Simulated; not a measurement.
The numbers below are computed, except where a source is named.
Valence configurations of Hs+ (all share [Rn]). Level of theory: scalar-relativistic Kohn-Sham, PBE, spin-polarised, spherical densities, point nucleus; open shells are filled with parallel spins first (spin-orbit coupling, left out, can overturn this in heavy ions) (a radial shooting solver on a logarithmic mesh with Libxc functionals). Energies are relative to 5f14 6d5 7s2; eigenvalues in eV for spin up.

5f14 6d5 7s2: E (eV) 0.000; moment (Bohr magnetons) 5; e(5f) -52.803; e(6d) -15.187; e(7s) -16.659
5f14 6d4 7s2 7p1: E (eV) 8.313; moment (Bohr magnetons) 5; e(5f) -56.834; e(6d) -17.968; e(7p) -8.952; e(7s) -18.715
5f12 6d5 7s2 7p2: E (eV) 105.84; moment (Bohr magnetons) 9; e(5f) -74.060; e(6d) -23.851; e(7p) -10.562; e(7s) -21.872
5f13 6d5 7s2 7p1: E (eV) 48.787; moment (Bohr magnetons) 7; e(5f) -63.319; e(6d) -19.477; e(7p) -9.113; e(7s) -19.309
5f13 6d5 7s1.5 7p1.5: E (eV) 52.355; moment (Bohr magnetons) 8; e(5f) -64.246; e(6d) -20.356; e(7p) -9.656; e(7s) -20.075
5f13.5 6d5 7s1.5 7p1: E (eV) 26.776; moment (Bohr magnetons) 7; e(5f) -58.986; e(6d) -18.231; e(7p) -8.933; e(7s) -18.797
5f13 6d5 7s1 7p2: E (eV) 55.749; moment (Bohr magnetons) 9; e(5f) -65.129; e(6d) -21.196; e(7p) -10.139; e(7s) -20.791
5f12 6d6 7s1 7p2: E (eV) 104.57; moment (Bohr magnetons) 9; e(5f) -71.792; e(6d) -22.374; e(7p) -10.279; e(7s) -21.174
5f14 6d5 7s1 7p1: E (eV) 6.275; moment (Bohr magnetons) 7; e(5f) -54.724; e(6d) -17.027; e(7p) -8.726; e(7s) -18.277
5f12 6d7 7s2: E (eV) 88.760; moment (Bohr magnetons) 5; e(5f) -65.817; e(6d) -17.249; e(7s) -17.176

NIST lists [Rn] 5f14 6d5 7s2 as the ground configuration; this level of theory agrees among the configurations tried. The energies are those of spherical high-spin densities, not of single terms.

Run times: 10 timed runs behind this took 0.51 to 0.55 s of wall time each (median 0.52 s), on one thread (processor not recorded).
